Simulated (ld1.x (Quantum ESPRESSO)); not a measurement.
# Configuration tests for iron (Fe) (PAW)

```
Element                 : iron
Generator               : ld1.x (Quantum ESPRESSO) 7.5
Type                    : PAW
Functional              : PBE
Relativity              : scalar-relativistic
Frozen core             : [Ne] 3s2
Valence charge          : 14
Reference configuration : 3p6 3d7 4s1 4p0
Partial waves           : 4s (bound): rcut 2.65, rcutus 3.05 bohr; 4s channel at 4.4 Ry: rcut 2.65, rcutus 3.05 bohr; 3p (bound): rcut 1.25, rcutus 1.75 bohr; 4p (bound, empty): rcut 1.25, rcutus 1.75 bohr; 3d (bound): rcut 1.25, rcutus 1.40 bohr; 3d channel at 0.3 Ry: rcut 1.25, rcutus 1.40 bohr
Local potential         : all-electron potential smoothed inside 1.60 bohr (lloc = -1)
Core correction         : Bessel-smoothed model core inside 0.75 bohr
Augmentation charge     : PSQ, radius 1.20 bohr
```

Energies are relative to the spin-unpolarised reference configuration 3p6 3d7 4s1 4p0; without spin polarisation the order of configurations can differ from experiment. Not all tests gave a result: test run stopped at test 4 of 7 (negative rho). The frozen-core shift is the all-electron ΔE with the core orbitals held at their reference shape minus the fully relaxed ΔE.

Its overlap operator is not positive definite in a basis up to 400 Ry (lowest eigenvalue s -0.03), so the file is unfit for use: the generalised eigenproblem breaks down once the basis is large enough, and its test numbers describe a broken file.

| valence configuration | charge | ΔE all-electron (eV) | error AE − PS (meV) | frozen-core shift (meV) |
| --- | --- | --- | --- | --- |
| 3p6 3d6 4s2 4p0 | 0 | 0.791 | -14 | +7.1 |
| 3p6 3d6 4s1 4p0 | +1 | 9.520 | -14 | +5.8 |
| 3p6 3d6 4s0 4p0 | +2 | 25.723 | -8.1 | +6.8 |

Levels in the configuration 3p6 3d6 4s2 4p0:

| level | all-electron (eV) | pseudo (eV) |
| --- | --- | --- |
| 3p | -60.043 | -60.099 |
| 3d | -7.505 | -7.547 |
| 4s | -5.292 | -5.295 |

The ghost test of this file was not conclusive.

Timing: the run behind this took 3.2 s of wall time on one thread (processor not recorded).
